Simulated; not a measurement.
All-electron atom: Bh3+ in [Rn] 5f13 6d4 7s1 (not the ground configuration). All-electron calculation, Dirac Kohn-Sham, PBE, spin-unpolarised, spherical densities, finite nucleus; open shells are shared between the two j in proportion to 2j + 1; Fermi nuclear charge, rms radius 5.97 fm (estimated from 0.836 A^(1/3) + 0.57 fm). Program: a radial shooting solver on a logarithmic mesh with Libxc functionals.

Radial electron density D(r) = 4 pi r^2 rho(r):

r (bohr)  D(r) (e/bohr)
0.001867          101.4
0.002174          115.1
0.002531          129.2
0.00297           143.9
0.003458          157.1
0.004025          168.6
0.004686          177.8
0.005499          183.8
0.006402          185.6
0.007453          183.3
0.008676          177.6
0.0101            169.8
0.01185           161.9
0.0138            157.6
0.01606           159.0
0.0187            167.4
0.02195           182.7
0.02555           199.2
0.02974           211.6
0.03462           214.3
0.04031           205.7
0.0473            189.5
0.05507           177.9
0.06411           179.6
0.07463           195.0
0.08758           212.9
0.102             213.9
0.1187            192.7
0.1382            162.6
0.1609            146.3
0.1888            153.5
0.2198            165.7
0.2558            158.1
0.2978            125.9
0.3495            87.22
0.4069            67.35
0.4737            64.35
0.5514            64.30
0.642             57.65
0.7534            45.23
0.877             33.76
1.021             24.91
1.189             18.13
1.395             12.40
1.624             8.185
1.89              5.161
2.201             3.108
2.562             1.735
3.007            0.8172
3.5              0.3308
4.075            0.1053
4.744           0.02479
5.567          0.003659
6.48          0.0003876

D(r) has 5 maxima, at r = 0.00635, 0.0333, 0.0956, 0.227, 0.517 bohr, and minima at 0.0145, 0.0587, 0.165, 0.459 bohr, inside which lie 2.20, 10.68, 30.26, 63.87 electrons.

Timing: the run behind this took 0.26 s of wall time on one thread (processor not recorded).
